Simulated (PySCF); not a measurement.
Work out the structure from these simulated measurements.

Formula: C5H15BTe.

- Polarisability: 123.1 au [wB97X-D/def2-SVPD]
- Triplet: lowest triplet excitation (Tamm–Dancoff): 4.01 eV [TDA wB97X-D/def2-SVPD]
- NMR, other nuclei: isotropic shieldings of nuclei other than C and H, by class: 85 (1 B) ppm [GIAO KT2/pcSseg-1 (def2-TZVP on Te)]
- 13C NMR: chemical shifts (computed TMS as zero) by class: 10.9 (3 C), 6.7 (2 C) ppm [GIAO KT2/pcSseg-1 (def2-TZVP on Te)]
- 1H NMR: chemical shifts (computed TMS as zero) by class: 1.41 (6 H), 0.24 (9 H) ppm [GIAO KT2/pcSseg-1 (def2-TZVP on Te)]
- UV, first state: lowest singlet excitation: 4.40 eV (282 nm, f = 0.001) [TDDFT wB97X-D/def2-SVPD]
- UV, strongest line: among the 10 lowest singlet transitions: S3 at 6.01 eV (206 nm, f = 0.215) [TDDFT wB97X-D/def2-SVPD]
- Rotational structure: rotational constants A, B, C: 1.942, 1.068, 0.998 GHz [PBE0-D3(BJ)/def2-SVP]

Gas-phase values; electronic properties from PySCF, density fitting. Levels stand in brackets. Geometry: PBE0-D3(BJ)/def2-SVP; no solvent, vibrations or thermal averaging. Atoms past krypton carry effective core potentials; spin–orbit coupling is left out. NMR values are class means; diastereotopic atoms form classes of their own.

Question: What is the compound? Reason from the data.

Answer: 5 carbons fall into 2 classes; from least to most shielded: carbon bonded to B and 3 H (10.9 ppm, 3 C, up to 3.6 ppm apart in this geometry), carbon bonded to Te and 3 H (6.7 ppm, 2 C). Hydrogen classes from least to most shielded: 6 H on 2 like atoms (carbon bonded to Te and 3 H) (1.41 ppm), 9 H on 3 like atoms (carbon bonded to B and 3 H) (0.24 ppm). The other shieldings belong to: 85 ppm, boron bonded to 3 C and Te. By its constants the optimised geometry is an asymmetric top. Structure: `C[Te](C)->B(C)(C)C` (B(TeMe2)Me3). The assignments are read from this structure; whether some other isomer fits the data as well wasn't checked. NMR values of atoms bound to Te lack the spin–orbit term that these neighbours bring.

Wall time of the runs with 22 atoms in the input: KT2/pcSseg-1 Te:def2-TZVP NMR shielding, 52 s; TDDFT wB97X-D/def2-SVPD, 91 s; PBE0-D3(BJ)/def2-SVP geometry optimisation, 3.6 min. They ran on one thread of Arm Neoverse V2. The times give a sense of scale, and aren't a controlled comparison. The hosts were shared with other jobs, which can slow a run.
